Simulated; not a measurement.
Consider the redistribution: `O[CH2][SnH2][SH]` + `C[Se][SiH2]O` → `O[CH2][SnH2][OH]` + `C[Se][SiH2]S`.

Computed with an electronic-structure code on PBE0-D4/def2-TZVP structures; ΔE is electronic, products minus reactants. CCSD(T)/CBS is the MP2 limit (def2-TZVPP, def2-QZVPP) plus CCSD(T) − MP2 in def2-TZVPP, frozen cores. Functionals use def2-TZVPP. Elements past krypton have def2 core potentials. For Se, Sn outer-core shells are correlated without core-valence functions, which leaves a few kJ/mol of doubt a bond. Scalar relativity is left out up to krypton. Each species was taken in one conformer, which may not be the lowest.

| level | ΔE (eV) |
| --- | --- |
| PBE-D4 | 0.77 |
| r2SCAN-D4 | 0.81 |
| ωB97M-V | 0.80 |
| PBE | 0.77 |
| r2SCAN | 0.81 |
| HF/def2-QZVPP | 0.80 |
| MP2/def2-QZVPP | 0.79 |
| MP2/CBS(def2) | 0.79 |

What does CCSD(T)/CBS give? (Estimate.)

The program gave: +0.78 eV. The listed levels differ from it by -0.01, 0.03, 0.02, -0.01, 0.03, 0.02, 0.01, 0.01 eV.

Largest T1 diagnostic among the species: 0.012.

CCSD(T)/CBS has its own doubt, a few kJ/mol and more with outer-core shells, so smaller differences from it don't rank the levels.

Wall-clock times of runs on species here (10 atoms): PBE-D4/def2-TZVPP single point (4 runs), 1.7 to 3.1 s each; CCSD(T)/def2-TZVPP single point (4 runs), 2 to 2.9 min each. They ran on 4 threads of Arm Neoverse V1 or Arm Neoverse V2. The hosts were shared with other jobs. The program was a development build.
